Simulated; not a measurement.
All-electron atom: Ar4+ in [Ne] 3s2 3p2. Calculated with a radial shooting solver on a logarithmic mesh with Libxc functionals: scalar-relativistic Kohn-Sham, PBE, spin-polarised, spherical densities, finite nucleus; open shells are filled with parallel spins first; Fermi nuclear charge, rms radius 3.4274 fm.

Normalised radial functions P(r) = r R(r), r in bohr:

```
   r/bohr * 2p down, o 3p up (the largest magnitude, 1.57, reaches the edge; | marks zero, & curves that meet)
 0.007132                             &
 0.008995                             &
  0.01143                             &
  0.01442                             o*
  0.01819                             o*
  0.02293                             |&
  0.02916                             |o*
  0.03677                             |o *
  0.04637                             | o  *
  0.05895                             | o    *
  0.07434                             |  o     *
  0.09375                             |    o       *
   0.1182                             |     o         *
   0.1503                             |      o             *
   0.1895                             |       o               *
    0.239                             |       o                  *
   0.3015                             |      o                   *
   0.3832                             |   o                    *
   0.4833                             o                   *
   0.6095                       o     |             *
   0.7686                  o          |        *
   0.9771              o              |   *
    1.232             o               | *
    1.554               o             *
    1.976                    o        *
    2.491                        o    *
    3.142                           o *
    3.963                             &
```

2p down: eigenvalue -297.69 eV, 0 radial nodes, <r> = 0.375 bohr, 90 % of the charge inside 0.620 bohr. 3p up: eigenvalue -66.937 eV, 1 radial node at r = 0.480 bohr, <r> = 1.33 bohr, 90 % of the charge inside 2.00 bohr.

Timing: the run behind this took 0.15 s of wall time on one thread (processor not recorded).
